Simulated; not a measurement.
Reactions of BH4NOSi (`N[SiH]1BO1`).

Computed with an electronic-structure code on PBE0-D4/def2-TZVP structures; ΔE is electronic, products minus reactants. CCSD(T)/CBS is the MP2 limit (def2-TZVPP, def2-QZVPP) plus CCSD(T) − MP2 in def2-TZVPP, frozen cores. This one scheme is used for every species, atoms too. DFT in def2-TZVPP. B3LYP here is the variant with VWN-RPA as its local correlation; programs differ in this. No spin–orbit coupling; open shells (•) take unrestricted orbitals. Spin–orbit coupling would lower the free atoms: a little for B, O, Si. Elements past krypton have def2 core potentials. For Ga, Ge, Se, Ta outer-core shells are correlated without core-valence functions, so the limit isn't a true one: a few kJ/mol of doubt a bond, and 10 to 20 or more in all where bonds break to atoms. Scalar relativity is left out up to krypton. Each species was taken in one conformer, which may not be the lowest.

```tsv
reaction	CCSD(T)/CBS(def2) (kJ/mol)
`N[SiH]1BO1` + `[NH]=[Ta]([NH2])([OH])[OH]` → `O[SiH]1BO1` + `[NH]=[Ta]([NH2])([NH2])[OH]`	?
`N[SiH]1BO1` + H₂O → `O[SiH]1BO1` + NH₃	-30
`N[SiH]1BO1` + H–F → `F[SiH]1BO1` + NH₃	-67
`N[SiH]1BO1` → B• + 4 H• + N• + O• + Si•	?
`N[SiH]1BO1` + `C=C([SiH3])[SiH3]` → `[SiH3][SiH]1BO1` + `C=C(N)[SiH3]`	118
`N[SiH]1BO1` + H₂ → `B1O[SiH2]1` + NH₃	49
`N[SiH]1BO1` → `OB1N[SiH2]1`	?
`N[SiH]1BO1` + `C=CCCO` → `OC[SiH]1BO1` + `C=CCN`	138
`N[SiH]1BO1` + `[F][Ga]([Cl])[GeH3]` → `[GeH3][SiH]1BO1` + `[NH2][Ga]([F])[Cl]`	58
`N[SiH]1BO1` + H₂Se → `[SeH][SiH]1BO1` + NH₃	-4
```

Task: Fill in the missing values. (Estimate.)

Result: the program gave: `N[SiH]1BO1` + `[NH]=[Ta]([NH2])([OH])[OH]` → `O[SiH]1BO1` + `[NH]=[Ta]([NH2])([NH2])[OH]`: +21.1 kJ/mol; `N[SiH]1BO1` → B• + 4 H• + N• + O• + Si•: +2940.5 kJ/mol; `N[SiH]1BO1` → `OB1N[SiH2]1`: +6.3 kJ/mol.

Largest T1 diagnostic: 0.018, for `[NH]=[Ta]([NH2])([OH])[OH]`.

Wall-clock times of runs on species here (2 to 13 atoms): CCSD(T)/def2-QZVPP single point (5 runs), 0.15 to 10 s each on 2 threads; MP2/def2-QZVPP single point (17 runs), 6 to 37 s each on 2 to 4 threads; PBE0-D4/def2-TZVP relaxation (22 runs), 0.15 to 60 s each on 2 to 4 threads; PBE0-D4/def2-TZVP vibrational analysis (19 runs), 0.15 s to 4.7 min each on 2 to 4 threads. They ran on various AMD EPYC, Arm Neoverse and Intel Xeon processors (where recorded). Some hosts were shared, and the program was a development build.
